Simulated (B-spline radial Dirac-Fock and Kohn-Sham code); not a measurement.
Cf²²⁺: scattering cross sections and density moments

System: californium as Cf²²⁺, configuration [Xe] 4f14 5d8.

Input of the calculation (task.json; shells as n, l, electrons):

```json
{"items": [{
  "Z": 98,
  "q": 22,
  "cfg": [[1, 0, 2], [2, 0, 2], [2, 1, 6], [3, 0, 2], [3, 1, 6], [3, 2, 10], [4, 0, 2], [4, 1, 6], [4, 2, 10], [4, 3, 14], [5, 0, 2], [5, 1, 6], [5, 2, 8]],
  "A": 251,
  "rrms": 5.8435,
  "do": ["scatter"],
  "s": [0.0, 0.05, 0.1, 0.15, 0.2, 0.25, 0.3, 0.35, 0.4, 0.45, 0.5, 0.6, 0.7, 0.8, 0.9, 1.0, 1.1, 1.2, 1.4, 1.6, 1.8, 2.0, 2.5, 3.0, 3.5, 4.0, 5.0, 6.0],
  "pz": [0, 0.1, 0.14, 0.21, 0.3, 0.44, 0.64, 0.93, 1.3, 1.9, 2.8, 4.1, 5.9, 8.6, 12.0, 18.0, 26.0, 38.0, 55.0, 80.0, 120.0],
  "hv_scatter": [2000, 5000, 10000, 17479.3, 30000, 50000, 500000, 1000000]
}]}
```

Run with: `python xray_run.py task.json out`

The computed values come from an atomic code on a B-spline grid: relativistic Hartree-Fock (Dirac-Fock) wave functions, averaged over the configuration.

| Quantity | Value |
| --- | --- |
| Sum of ⟨r⟩ | 23.43 bohr |
| Sum of ⟨r²⟩ | 11.93 bohr² |
| Sum of ⟨1/r⟩ | 865.81 per bohr |
| Langevin diamagnetic susceptibility | -9.45 × 10⁻⁶ cm³/mol |
| Lamb shielding (α²/3)Σ⟨1/r⟩ | 15370 ppm |

Coherent scattering is the Thomson cross section weighted by f₀², without anomalous dispersion; incoherent scattering is Klein-Nishina weighted by S. The Lamb formula is the non-relativistic shielding expression. Electron correlation is left out. A dash stands where the photon energy is too low for the impulse approximation behind that column.

```csv
hν (keV),coherent (b),incoherent (b),incoherent per electron (b)
2,3730,–,–
5,3241,3.041,0.0400
10,2264,7.887,0.104
17.4793,1362,13.93,0.183
30,704.7,20.23,0.266
50,346.6,25.62,0.337
500,6.608,21.10,0.278
1000,1.764,15.78,0.208
```

Incoherent scattering overtakes coherent scattering between 50 and 500 keV.
